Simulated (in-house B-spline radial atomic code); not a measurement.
OLYP excitations of the francium ion Fr⁷⁺

Method: OLYP. Computed with a B-spline radial code for spherical atoms: linear response of the closed shell [Xe] 4f14 5d10 6s2 with the functional's adiabatic kernel; scalar-relativistic (spin-free one-electron X2C), finite nucleus, no spin-orbit coupling, no double excitations, S, P, D and F terms only; shells from n = 4 respond. Only terms of natural parity with L up to 3 were computed.

Spin-orbit coupling is strong here, so these LS terms don't match observed levels.

Command:
```bash
python run_td.py task.json out
```
Settings (radii: box in bohr, nucleus in fm):
```
Z                        87
electrons                80
configuration            [Xe] 4f14 5d10 6s2
hamiltonian              x2c
method                   optx,lyp
box_radius               12.81
rms_radius               5.6951
intervals                69
```

Run time, properties included: 1.8 s on 1 thread of Intel(R) Xeon(R) 6975P-C (Granite Rapids) (shared host).

The lowest states, in the order of their Tamm-Dancoff energies; the method's threshold (minus the highest occupied level) is 102.17 eV. Labels give the largest channel, * marks a mixed state, and oscillator strengths are full-response dipole values. Semilocal kernels can invert the small singlet-triplet splittings of Rydberg terms. Energies in eV:

```csv
state,full response,Tamm-Dancoff,oscillator strength
6s → 6p 3P,19.263,19.391,-
6s → 6p 1P,23.531,24.089,1.77
6s → 5f 3F,37.15,37.25,-
6s → 5f 1F,38.84,38.86,-
6s → 6d 3D,?,?,-
6s → 6d 1D,45.13,45.17,-
6s → 7s 3S,?,?,-
6s → 7s 1S,50.53,50.61,-
5d → 6p 3P,56.49,56.55,-
5d → 6p 3F,57.01,57.04,-
5d → 6p 1F,57.64,57.65,-
6s → 7p 3P,57.77,57.77,-
6s → 7p 1P,58.04,58.07,0.163
5d → 6p 1P,58.90,59.00,1.14
6s → 6f 3F,65.57,65.58,-
6s → 6f 1F,65.80,65.81,-
```

(1) Where does 6s → 7s 3S lie?

(2) Where does 6s → 6d 3D lie?

(3) How large is the singlet-triplet splitting of 6s → 6p (P terms) in Tamm-Dancoff?

(4) What polarisabilities and dispersion coefficient does the method give?

Answers

(1) At 49.49 eV in full response, 49.50 eV in Tamm-Dancoff.

(2) At 43.72 eV in full response, 43.76 eV in Tamm-Dancoff.

(3) 4.7 eV, from the unrounded values.

(4) Dipole 3.825 bohr³, quadrupole 5.653 bohr⁵, C6 16.1 hartree·bohr⁶ for two such species.
